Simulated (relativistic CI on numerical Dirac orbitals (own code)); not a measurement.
# Slater and spin-orbit integrals, Fl⁵⁴⁺

Computed by Dirac-Coulomb-Breit CI, separate exchange-only KLI orbitals for each configuration, a model potential for QED, unscaled Slater integrals (own radial code, finite nucleus).

Slater integrals F^k, G^k are unscaled and averaged over j, outside the closed core [Kr]; ζ comes from projecting the Hamiltonian with its Breit term on Σ l·s of the shell.

- 4d10.4f13.5s: ζ(4f) = 96175, G^3(4f,5s) = 68865 cm⁻¹; <r>(4f) = 0.2337, <r^2>(4f) = 0.06221, <r>(5s) = 0.4002, <r^2>(5s) = 0.1792 (bohr units).
- 4d10.4f12.5s2: F^2(4f,4f) = 455410, F^4(4f,4f) = 298150, F^6(4f,4f) = 218470, ζ(4f) = 97279 cm⁻¹; <r>(4f) = 0.2326, <r^2>(4f) = 0.06164 (bohr units).
- 4d10.4f13.5p: ζ(4f) = 96349, F^2(4f,5p) = 188690, G^2(4f,5p) = 55817, G^4(4f,5p) = 53492, ζ(5p) = 1.7331e+06 cm⁻¹; <r>(4f) = 0.2335, <r^2>(4f) = 0.06215, <r>(5p) = 0.4385, <r^2>(5p) = 0.2165 (bohr units).

Averages of the first 10 configurations, taken without configuration mixing, which lowers the lowest level and can move excited configurations by several eV; other configurations of the list can lie among them:

| Configuration | Parity | States | Average energy above the lowest level (eV) |
| --- | --- | --- | --- |
| 4d10.4f14 | even | 1 | 0.1 |
| 4d10.4f13.5s | odd | 28 | 442.6 |
| 4d10.4f12.5s2 | even | 91 | 902.5 |
| 4d10.4f13.5p | even | 84 | 776.0 |
| 4d10.4f12.5s.5p | odd | 1092 | 1231.3 |
| 4d9.4f14.5s | even | 20 | 1027.9 |
| 4d9.4f13.5s2 | odd | 140 | 1483.3 |
| 4d10.4f13.5d | odd | 140 | 1093.6 |
| 4d10.4f12.5s.5d | even | 1820 | 1553.2 |
| 4d10.4f12.5p2 | even | 1365 | 1570.4 |

Run time: the calculation behind this took 2.6 s on one thread (processor not recorded).
